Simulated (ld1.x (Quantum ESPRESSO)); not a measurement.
Pseudopotential generation for niobium (Nb): TM semilocal, LDA (PZ), scalar-relativistic.

```
Element                 : Nb
Generator               : ld1.x (Quantum ESPRESSO) 7.5
Type                    : norm-conserving Troullier–Martins (semilocal form)
Functional              : LDA (PZ)
Relativity              : scalar-relativistic
Frozen core             : [Kr]
Valence charge          : 5
Reference configuration : 4d3 5s2 5p0
Partial waves           : 5p (bound, empty): rc 4.10 bohr; 4d (bound): rc 2.50 bohr; 5s (bound): rc 2.70 bohr
Local potential         : the s channel
Core correction         : a·sin(br)/r model core, default radius (core density twice the valence density)
```

Calculated quality:

```json
{
  "Cutoffs needed": "30 Ry and 35 Ry (the cutoffs (Ry, on a coarse ladder) from which the occupation-weighted sum of valence levels, in a spherical-Bessel basis at the reference potential, stays within 10 and 1 mRy of its value at 400 Ry)",
  "Ghost test": "no extra level below or beside the all-electron valence levels (p, d, s tested); the semilocal form is local in each channel, so this says nothing of the separable form that plane-wave codes build from it (spherical-Bessel basis up to 400 Ry, 20 bohr box)",
  "Largest excitation error": "-185 meV (all-electron minus pseudo) for 4d5 5s0 5p0, out of 7 test configurations"
}
```

Generation and tests took about 1.5 s on one core of a shared server CPU.
